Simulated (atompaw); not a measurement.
# How hard is this V PAW (atompaw) potential?

* Element: vanadium (V)
* Generator: atompaw 4.2.0.5
* Type: PAW
* Functional: PBE
* Relativity: scalar-relativistic
* Frozen core: [Ar]
* Valence charge: 5
* Reference configuration: 3d3 4s1.5 4p0.5
* Partial waves: 4s (bound): rc 2.70 bohr; 4s channel at 0.6 Ry: rc 3.00 bohr; 4p (bound): rc 3.00 bohr; 4p channel at 0.3 Ry: rc 3.00 bohr; 3d (bound): rc 1.20 bohr; 3d channel at 1.1 Ry: rc 1.20 bohr
* Local potential: troulliermartins scheme with l = 3 at 0.5 Ry, radius 2.20 bohr
* Core correction: smooth core density matched at 2.80 bohr
* Augmentation charge: sinc compensation charge, radius 2.85 bohr; PAW radius 3.00 bohr; waves and projectors: custom rrkj gramschmidtortho

The pseudo-atom Hamiltonian at the reference potential is diagonalised in spherical Bessel functions j_l(qr) that vanish at 20 bohr, with q² up to the cutoff. All-electron valence levels (Ry): 4s -0.3778, 4p -0.1317, 3d -0.4303.

Problem. How do the lowest levels (Ry) of each channel move with the cutoff, and are there ghosts?

Solution.

```
cutoff (Ry)      s #1     s #2     s #3     p #1    p #2     d #1    f #1  Σ f·Δε (mRy)
          8  -18.7665  -0.3777  -0.0162  -0.1316  0.0272   0.0238  0.0917        1362.8
         12  -19.2314  -0.3778  -0.0162  -0.1316  0.0272   0.0202  0.0917        1351.9
         18  -19.8058  -0.3778  -0.0162  -0.1317  0.0272   0.0069  0.0917        1311.9
         25  -20.0980  -0.3778  -0.0162  -0.1317  0.0272  -0.0465  0.0917        1151.7
         35  -20.2537  -0.3778  -0.0162  -0.1317  0.0272  -0.2412  0.0917         567.5
         45  -20.2900  -0.3778  -0.0162  -0.1317  0.0272  -0.3641  0.0917         198.7
         55  -20.3025  -0.3778  -0.0162  -0.1317  0.0272  -0.4159  0.0917          43.5
         70  -20.3104  -0.3778  -0.0162  -0.1317  0.0272  -0.4292  0.0917           3.7
         90  -20.3120  -0.3778  -0.0162  -0.1317  0.0272  -0.4298  0.0917           1.9
        110  -20.3124  -0.3778  -0.0162  -0.1317  0.0272  -0.4301  0.0917           0.8
        140  -20.3127  -0.3778  -0.0162  -0.1317  0.0272  -0.4303  0.0917           0.2
        400  -20.3138  -0.3778  -0.0162  -0.1317  0.0272  -0.4304  0.0917           0.0
```

Result: ghost state, extra bound levels that the all-electron valence spectrum of the same l lacks: s at -276.4 eV (a true bound ghost makes a file unfit for plane-wave use); 10 mRy is reached at 70 Ry and 1 mRy at 110 Ry.

Run time: the atompaw run behind this took 6 s on one thread (processor not recorded).
